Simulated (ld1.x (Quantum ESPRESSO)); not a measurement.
**Transferability test, RRKJ potential for Th**

```json
{
  "Element": "Th",
  "Generator": "ld1.x (Quantum ESPRESSO) 7.5",
  "Type": "norm-conserving RRKJ (Kleinman–Bylander form)",
  "Functional": "revPBE",
  "Relativity": "fully relativistic",
  "Frozen core": "[Xe] 4f14 5d10",
  "Valence charge": "12",
  "Reference configuration": "5f0 6s2 6p6 6d1 7s0 7p0 (charge +3)",
  "Partial waves": "6s (bound): rc 2.45 bohr; 6d (bound): rc 3.20 bohr; 5f (bound, empty): rc 1.35 bohr; 6p (bound): rc 1.85 bohr",
  "Local potential": "the p channel",
  "Core correction": "a·sin(br)/r model core inside 1.30 bohr",
  "rho0": "0.02"
}
```

Open shells are filled in proportion to 2j + 1 (rel_dist='average').

Energies are relative to the spin-unpolarised reference configuration 5f0 6s2 6p6 6d1 7s0 7p0; without spin polarisation the order of configurations can differ from experiment. Not all tests gave a result: 1 of 7 tests not solved or not reliable. Left out of the table: 5f0 6s2 6p6 6d2 7s1 7p1 (solver errors, printed error -1.5 eV). The p channel is local and has no spin–orbit splitting in the pseudo-atom.

```json
{"valence configuration": "5f0 6s2 6p6 6d2 7s1 7p0", "charge": "+1", "ΔE all-electron (eV)": "-30.750", "error AE − PS (meV)": "+316"}
{"valence configuration": "5f0 6s2 6p6 6d2 7s0 7p0", "charge": "+2", "ΔE all-electron (eV)": "-18.689", "error AE − PS (meV)": "+1.0"}
{"valence configuration": "5f0 6s2 6p6 6d0 7s0 7p0", "charge": "+4", "ΔE all-electron (eV)": "26.996", "error AE − PS (meV)": "+2.6"}
{"valence configuration": "5f0 6s1 6p6 6d2 7s2 7p0", "charge": "+1", "ΔE all-electron (eV)": "12.969", "error AE − PS (meV)": "+801"}
```

**Question.** What are ΔE and the potential's error for 5f0 6s2 6p6 6d2 7s2 7p0?

**Answer.** ΔE = -37.575 eV all-electron; the error (AE − PS) is +487 meV.

**Question.** What are ΔE and the potential's error for 5f0 6s2 6p6 6d1 7s2 7p0?

**Answer.** ΔE = -31.427 eV all-electron; the error (AE − PS) is +661 meV.

Levels in the configuration 5f0 6s2 6p6 6d2 7s0 7p0:

```tsv
level	all-electron (eV)	pseudo (eV)
6s j=1/2	-58.439	-58.492
6p j=1/2	-41.928	-36.320
6p j=3/2	-34.045	-36.320
6d j=3/2	-15.190	-15.191
6d j=5/2	-14.511	-14.512
```

These tests converged, but a pseudo level misses the all-electron one widely, so the file describes the atom poorly there or has found another state: 5f0 6s2 6p6 6d2 7s2 7p0: 6p by 5.9 eV; 5f0 6s2 6p6 6d2 7s1 7p0: 6p by 5.8 eV; 5f0 6s2 6p6 6d2 7s0 7p0: 6p by 5.6 eV; 5f0 6s2 6p6 6d0 7s0 7p0: 6p by 6.0 eV; 5f0 6s2 6p6 6d1 7s2 7p0: 6p by 6.0 eV; 5f0 6s1 6p6 6d2 7s2 7p0: 6p by 6.3 eV.

A Bessel basis up to 400 Ry misses an occupied level by 0.27 Ry, so cutoffs and ghosts were not judged. The potential misses its own reference levels by up to 5.8 eV, so it is not fit for use.

The calculation behind this needed 3.3 s (wall time) on one thread (processor not recorded).
